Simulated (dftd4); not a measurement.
Input for dftd4:
```
$ dftd4 mol.xyz --func hf --charge -1 --json dftd4.json --noedisp --property

# file mol.xyz
21

C      2.76223431    -0.40271592     0.32765510
C      1.46936417     0.40154621    -0.00781647
N      1.33319060     1.58300216    -0.20130324
N      0.37591117    -0.68518629    -0.08243453
C     -0.99701128    -0.23794214    -0.05375165
C     -1.21478666     0.67227941    -1.26352170
C     -1.32027801     0.56273240     1.22606954
C     -1.93163521    -1.46261756    -0.13204962
H      2.73107323    -0.78207938     1.35421029
H      3.62710688     0.25313712     0.22812393
H      2.87369900    -1.24958617    -0.35207147
H      0.53728627    -1.35386587     0.66846163
H     -2.20792034     1.12153472    -1.25154604
H     -0.42921295     1.43365436    -1.18845059
H     -1.07995329     0.11102370    -2.18585276
H     -2.34325817     0.94029435     1.21570473
H     -0.62069438     1.39532471     1.26224398
H     -1.18253712    -0.05744392     2.11372637
H     -1.68886069    -2.05588190    -1.01184483
H     -2.97321868    -1.14641250    -0.19592406
H     -1.81454586    -2.09410448     0.74987178
```

**Question.** Give the partial charges in atom order at the level D4 for hf (dftd4).

**Answer.** C1 -0.26, C2 0.21, N3 -0.61, N4 -0.50, C5 0.08, C6 -0.24, C7 -0.26, C8 -0.27, H9 0.04, H10 0.05, H11 0.05, H12 0.18, H13 0.04, H14 0.13, H15 0.06, H16 0.04, H17 0.10, H18 0.05, H19 0.05, H20 0.04, H21 0.04

**Question.** Estimate the dispersion energy that D4 for hf returns for this input.

**Answer.** -46.34 kcal/mol
